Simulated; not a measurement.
C2H6AlFS can be A, `[CH3][AlH][CH](F)S`, or B, `[CH3][AlH][S]CF`.

Program: an electronic-structure code. Geometries: PBE0-D4/def2-TZVP. ΔE: electronic, gas phase. CCSD(T)/CBS adds triple-zeta CCSD(T) − MP2 to the extrapolated MP2 energy (def2 sets, frozen cores). DFT in def2-TZVPP. B3LYP here is the variant with VWN-RPA as its local correlation; programs differ in this. Each species was taken in one conformer, which may not be the lowest. Close contacts that the SMILES don't draw, and that count in the energies: S···Al 2.59 Å in `[CH3][AlH][CH](F)S`.

A:

```xyz
11

C    -1.5094   -0.6943   -0.5603
Al   -0.4784    0.5442    0.5404
C     1.4338    0.1826    0.8656
F     2.0464   -1.0429    0.8940
S     1.7158    1.0543   -0.7408
H    -0.8974   -1.4971   -0.9803
H    -2.2919   -1.1671    0.0429
H    -2.0148   -0.1841   -1.3852
H    -1.0569    1.8336    1.2588
H     1.9306    0.8451    1.5819
H     1.1221    0.1257   -1.5169
```

B:

Z-matrix (Å, degrees):
```
C
Al 1 1.942
H 1 1.094 2 111.0
H 1 1.095 2 110.5 3 -118.1
H 1 1.092 2 112.5 3 121.3
S 2 2.191 1 119.1 3 -124.0
H 2 1.585 1 125.6 3 54.1
C 6 1.809 2 99.9 1 -173.4
F 8 1.375 6 111.5 2 84.4
H 8 1.091 6 107.5 2 -157.1
H 8 1.091 6 111.1 2 -36.1
```

Which isomer does CCSD(T)/CBS put lower? Give the gap. (An estimate is asked.)

The program gave: B, by 116.7 kJ/mol.

Give E(B) − E(A) in kJ/mol with ωB97M-V, B3LYP, r2SCAN-D4, CCSD(T)/def2-TZVPP, B3LYP-D4, B2PLYP, PBE0-D4. (Estimate.)

Computed: ωB97M-V -112.1, B3LYP -118.1, r2SCAN-D4 -110.5, CCSD(T)/def2-TZVPP -115.8, B3LYP-D4 -115.0, B2PLYP -118.9, PBE0-D4 -112.4. None reverses the order clearly.

Largest T1 diagnostic: 0.012.

From PBE to PBE0 (25 % exact exchange), in def2-TZVPP and without D4, E(B) − E(A) moves by −6.5 kJ/mol. The D4 term adds +3.2 kJ/mol with B3LYP and +1.7 kJ/mol with PBE0; it sums over pairs of atoms, weighted by their polarisabilities, and B3LYP, whose exchange is more repulsive, gets the larger term.

Wall times of runs on species here (11 atoms): PBE0-D4/def2-TZVPP single point (2 runs), 3 to 3.5 s each; B3LYP-D4/def2-TZVPP single point (2 runs), 4.6 to 5.5 s each; B97M-V/def2-TZVPP single point, 10 s; wB97M-V/def2-TZVPP single point (2 runs), 11 to 13 s each; CCSD(T)/def2-TZVPP single point (2 runs), 2.3 to 2.8 min each; PBE0-D4/def2-TZVP vibrational analysis, 2.7 min. They ran on 4 threads of Arm Neoverse V1. The hosts were shared with other jobs. The program was a development build.
